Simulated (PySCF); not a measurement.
B(Br)(vinyl)(NH2) (C2H5BBrN), SMILES C=CB(N)Br.

Geometry optimised at PBE0-D3(BJ)/def2-SVP. The structure was generated by enumeration, and PubChem lists no compound with its InChIKey, so it may never have been made. Other conformers were not sampled.

Two levels are set side by side: TDDFT-PBE/def2-SVPD (PySCF) and TDDFT-LC-ωPBE/def2-SVPD (PySCF). Vertical, same geometry. The lowest singlet is HOMO→LUMO 77 %, HOMO−2→LUMO 19 % with PBE and HOMO→LUMO 72 %, HOMO−3→LUMO 15 % with the other functional; states are paired by order. Differences are taken from unrounded values.

```
quantity                               TDDFT-PBE
-------------------------------------  ---------
lowest singlet excitation (eV)              4.68
lowest triplet excitation (TDA) (eV)        3.93
first bright state (f over 0.05) (eV)       5.85
its oscillator strength                     0.25
```

Task: These are the TDDFT-PBE values. What does TDDFT-LC-ωPBE give? (An estimate is asked for; the answer gives what the named calculation found.)

Result: 
| quantity | TDDFT-LC-ωPBE | TDDFT-PBE minus TDDFT-LC-ωPBE |
|---|---|---|
| lowest singlet excitation (eV) | 6.39 | -1.71 |
| lowest triplet excitation (TDA) (eV) | 3.81 | 0.12 |
| first bright state (f over 0.05) (eV) | 6.39 | -0.55 |
| its oscillator strength | 0.08 | 0.17 |

Functionals without exact exchange tend to place singlet excitations lower, as here. Differences between two approximate levels are no errors against the true value.

Rough cost on one machine, each run with all the roots and properties that it gave: TDDFT-LC-ωPBE against TDDFT-PBE about 5 times.
